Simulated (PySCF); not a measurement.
These compounds are isomers of formula C$_{5}$H$_{12}$OSi$_{2}$.

A. `C=C(C=O)[Si@H](C)[SiH2]C`
B. `InChI=1S/C5H12OSi2/c1-4(6)5-3-8(2)7-5/h5,8H,3,7H2,1-2H3/t5-,8+/m0/s1`
C. SMILES C[SiH2][C@@H]1CC(=O)[C@@H]1[SiH3]

Spectrum 1. 13C{1H} NMR (computed): δ 213.1 (C), 49.7 (CH2), 48.6 (CH), 11.1 (CH), -7.7 (CH3).

Spectrum 2. 13C{1H} NMR (computed): δ 220.1 (C), 46.8 (CH), 30.7 (CH3), 21.5 (CH2), 2.8 (CH3).

Spectrum 3. 13C{1H} NMR (computed): δ 204.4 (CH), 161.8 (C), 152.1 (CH2), -7.6 (CH3), -8.7 (CH3).

Calculated, not measured (PySCF): shielding tensors at PBE0/pcSseg-1 (GIAO), structure optimised with GFN2-xTB. Relativity neglected, a single conformation, averaged over atoms made equivalent by symmetry, fast rotation or ring inversion, in vacuum.

Referencing at the same level of theory: TMS for 13C (σref 186.93). Shifts are as computed. Against solution values, carbons near 30 ppm lie about +3 ppm off and those near 130 ppm about +5 ppm. Of 1211 compounds with measured shifts, 218 miss one by over three times the rms of a fit or turn the order of signals round; such compounds aren't used in these exercises.

Q: Match each spectrum to its structure.

A: 1–C, 2–B, 3–A.

- Spectrum 1 (C): 5 13C signals; δC 213.1 is a ketone carbonyl carbon; δC 49.7 is an sp3 CH2 α to a carbonyl.
- Spectrum 2 (B): 5 13C signals; δC 220.1 is a ketone carbonyl carbon; δC 46.8 is an sp3 CH bonded to Si, α to a carbonyl.
- Spectrum 3 (A): 5 13C signals; δC 204.4 is an aldehyde carbonyl carbon; δC 161.8 is an α carbon of a C=C–C=O unit.

Timing: 3 timed runs behind this (PBE0/pcSseg-1 NMR shielding; inputs of 20 atoms) took 66 s to 3.1 min of wall time each, on one thread of Arm Neoverse N1 or Intel Xeon at 2.5 GHz. The hosts were shared with other jobs.
